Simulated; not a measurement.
Species: Ds. Configuration: [Rn] 5f14 6d9 7s1 (a chosen configuration; the ground configuration is not known). Method: scalar-relativistic Kohn-Sham, PBEsol, spin-unpolarised, spherical densities, finite nucleus; Fermi nuclear charge, rms radius 6.05 fm (estimated from 0.836 A^(1/3) + 0.57 fm); computed with a radial shooting solver on a logarithmic mesh with Libxc functionals.

Local quantities along the radius. ELF = 1/(1 + alpha^2) is the electron localisation function; alpha = (tau - tau_W)/tau_unif compares the Pauli kinetic energy density with that of the uniform gas; 4 pi r^2 rho is in e/bohr; r v_xc is r times the local exchange-correlation potential (hartree bohr); s = |grad rho|/(2 (3 pi^2)^(1/3) rho^(4/3)) is the reduced gradient. tau is taken from the large components.

| r (bohr) | ELF | alpha | 4 pi r^2 rho | r v_xc | s |
|---|---|---|---|---|---|
| 0.001168 | 1.000 | 0.02076 | 70.79 | -0.2094 | 0.9053 |
| 0.001371 | 0.999 | 0.02411 | 82.09 | -0.2280 | 0.8564 |
| 0.001596 | 0.999 | 0.02816 | 93.73 | -0.2473 | 0.8179 |
| 0.001873 | 0.999 | 0.03371 | 106.7 | -0.2692 | 0.7853 |
| 0.00218 | 0.998 | 0.04070 | 119.5 | -0.2913 | 0.7617 |
| 0.002559 | 0.997 | 0.05067 | 132.8 | -0.3157 | 0.7444 |
| 0.002979 | 0.996 | 0.06380 | 144.9 | -0.3397 | 0.7351 |
| 0.003496 | 0.993 | 0.08349 | 156.1 | -0.3653 | 0.7327 |
| 0.00407 | 0.988 | 0.1108 | 164.5 | -0.3892 | 0.7371 |
| 0.004776 | 0.977 | 0.1540 | 170.2 | -0.4133 | 0.7483 |
| 0.00556 | 0.955 | 0.2170 | 172.1 | -0.4343 | 0.7636 |
| 0.006524 | 0.907 | 0.3202 | 169.9 | -0.4538 | 0.7810 |
| 0.007595 | 0.818 | 0.4719 | 164.5 | -0.4693 | 0.7918 |
| 0.008913 | 0.667 | 0.7073 | 156.6 | -0.4828 | 0.7841 |
| 0.01038 | 0.501 | 0.9970 | 149.2 | -0.4941 | 0.7415 |
| 0.01218 | 0.375 | 1.291 | 144.7 | -0.5085 | 0.6451 |
| 0.01429 | 0.334 | 1.412 | 146.8 | -0.5336 | 0.5074 |
| 0.01664 | 0.377 | 1.285 | 157.0 | -0.5767 | 0.3816 |
| 0.01952 | 0.496 | 1.008 | 176.1 | -0.6422 | 0.3014 |
| 0.02273 | 0.629 | 0.7679 | 198.3 | -0.7129 | 0.2862 |
| 0.02667 | 0.726 | 0.6141 | 219.2 | -0.7831 | 0.3181 |
| 0.03105 | 0.754 | 0.5708 | 229.0 | -0.8364 | 0.3740 |
| 0.03644 | 0.708 | 0.6422 | 224.0 | -0.8715 | 0.4393 |
| 0.04242 | 0.580 | 0.8507 | 207.2 | -0.8840 | 0.4787 |
| 0.04978 | 0.413 | 1.192 | 187.9 | -0.8871 | 0.4464 |
| 0.05795 | 0.348 | 1.369 | 181.3 | -0.9123 | 0.3288 |
| 0.068 | 0.431 | 1.148 | 193.6 | -0.9993 | 0.2123 |
| 0.07917 | 0.590 | 0.8340 | 215.4 | -1.112 | 0.2002 |
| 0.0929 | 0.691 | 0.6692 | 227.9 | -1.206 | 0.2712 |
| 0.1082 | 0.662 | 0.7140 | 214.7 | -1.239 | 0.3658 |
| 0.1269 | 0.491 | 1.017 | 181.4 | -1.216 | 0.4215 |
| 0.1478 | 0.343 | 1.384 | 156.6 | -1.193 | 0.3374 |
| 0.1734 | 0.404 | 1.214 | 157.4 | -1.283 | 0.1834 |
| 0.2019 | 0.597 | 0.8208 | 172.8 | -1.422 | 0.1750 |
| 0.2369 | 0.703 | 0.6494 | 172.4 | -1.514 | 0.2855 |
| 0.2758 | 0.650 | 0.7339 | 142.3 | -1.488 | 0.4286 |
| 0.3236 | 0.428 | 1.157 | 98.94 | -1.362 | 0.5227 |
| 0.3798 | 0.290 | 1.564 | 73.18 | -1.273 | 0.3798 |
| 0.4421 | 0.436 | 1.137 | 70.16 | -1.370 | 0.2095 |
| 0.5188 | 0.628 | 0.7699 | 72.04 | -1.483 | 0.2418 |
| 0.604 | 0.637 | 0.7547 | 65.25 | -1.516 | 0.3485 |
| 0.7088 | 0.542 | 0.9187 | 50.67 | -1.465 | 0.4452 |
| 0.8251 | 0.456 | 1.093 | 37.30 | -1.389 | 0.4831 |
| 0.9683 | 0.450 | 1.106 | 27.41 | -1.333 | 0.4804 |
| 1.127 | 0.504 | 0.9923 | 20.94 | -1.299 | 0.4946 |
| 1.323 | 0.539 | 0.9248 | 15.52 | -1.255 | 0.5494 |
| 1.54 | 0.518 | 0.9648 | 11.20 | -1.196 | 0.6220 |
| 1.807 | 0.464 | 1.075 | 7.632 | -1.123 | 0.7070 |
| 2.104 | 0.412 | 1.195 | 5.123 | -1.050 | 0.8067 |
| 2.469 | 0.358 | 1.339 | 3.215 | -0.9659 | 0.9634 |
| 2.874 | 0.294 | 1.551 | 1.926 | -0.8715 | 1.201 |
| 3.373 | 0.205 | 1.972 | 1.012 | -0.7458 | 1.603 |
| 3.927 | 0.116 | 2.756 | 0.4842 | -0.6035 | 2.213 |
| 4.608 | 0.048 | 4.441 | 0.1917 | -0.4748 | 3.252 |
| 5.364 | 0.016 | 7.929 | 0.06787 | -0.3988 | 4.937 |
| 6.295 | 0.003 | 16.96 | 0.01875 | -0.3223 | 8.224 |
| 7.329 | 0.001 | 41.12 | 0.004443 | -0.2308 | 14.41 |
| 8.6 | 0.000 | 126.6 | 0.0007489 | -0.1400 | 28.36 |

On this mesh the ELF has minima near r = 0.014, 0.058, 0.15, 0.38, 0.97 bohr, which separate the shells, and maxima near 0.031 (0.75), 0.093 (0.69), 0.24 (0.70), 0.60 (0.64), 1.3 (0.54).

Self-consistent cycle (total energy in hartree, residual of the potential): 1: -44663.48367, 2e+01; 2: -44668.23317, 1e+01; 3: -44665.52887, 2e+00; 4: -44664.36659, 2e-01; 5: -44664.36478, 1e-02; 6: -44664.36472, 7e-03; 7: -44664.36666, 2e-03; 8: -44664.36670, 3e-03; 9: -44664.36671, 6e-04; 10: -44664.36670, 3e-06; 11: -44664.36670, 8e-06; 12: -44664.36670, 9e-08; 13: -44664.36670, 4e-08; 14: -44664.36670, 6e-10.

Timing: the run behind this took 0.26 s of wall time on one thread (processor not recorded).
